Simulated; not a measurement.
Loss of H2: C2H3F3Ge → C2HF3Ge + H2

Species: C2H3F3Ge `C=[CH][Ge]([F])([F])[F]`, singlet; C2HF3Ge `C#[C][Ge]([F])([F])[F]`, singlet; H2 (hydrogen), singlet. 

Shapes, held fixed at every level: PBE0-D4/def2-TZVP. Programs: an electronic-structure code. The zero-point and thermal change to 298 K, harmonic and unscaled (PBE0-D4/def2-TZVP), is -27.4 kJ/mol.

```
              level                    kind  ΔH(298 K) (kJ/mol)  less CCSD(T)/def2-TZVPP
        HF/def2-SVP            Hartree–Fock              +189.8                    +20.6
      HF/def2-TZVPP            Hartree–Fock              +172.1                     +2.9
   SPW92/def2-TZVPP                     LDA              +223.2                    +54.0
BHLYP-D4/def2-TZVPP           global hybrid              +192.1                    +22.9
 wB97X-V/def2-TZVPP  range-separated hybrid              +191.0                    +21.8
     MP2/def2-TZVPP     perturbation theory              +160.1                     -9.1
   CCSD(T)/def2-SVP   coupled cluster or CI              +178.7                     +9.5
 CCSD(T)/def2-TZVPP   coupled cluster or CI              +169.2                      0.0
```

The highest level, CCSD(T)/def2-TZVPP, gives ΔH(298 K) = +169.2 kJ/mol; the levels span +160.1 to +223.2. The column of differences is taken from that level and isn't an error. No measured value is set beside it here. Relativity is left out for Ge. Outer-core shells of Ge are correlated in most correlated rows, in sets that cover them unevenly.

Time and hardware: 18 timed runs behind this (inputs of 2 to 9 atoms) needed 0.05 s to 3.3 min of wall time each (median 2.8 s), on 2 to 4 threads of Arm Neoverse V1 or Intel Xeon Platinum 8488C (where recorded). For example: BHLYP-D4/def2-TZVPP single point (3 runs), 0.1 to 3 s each; CCSD(T)/def2-TZVPP single point (3 runs), 0.1 s to 3.3 min each. The times give a sense of scale, and aren't a controlled comparison. Some hosts were shared, and the program was a development build.
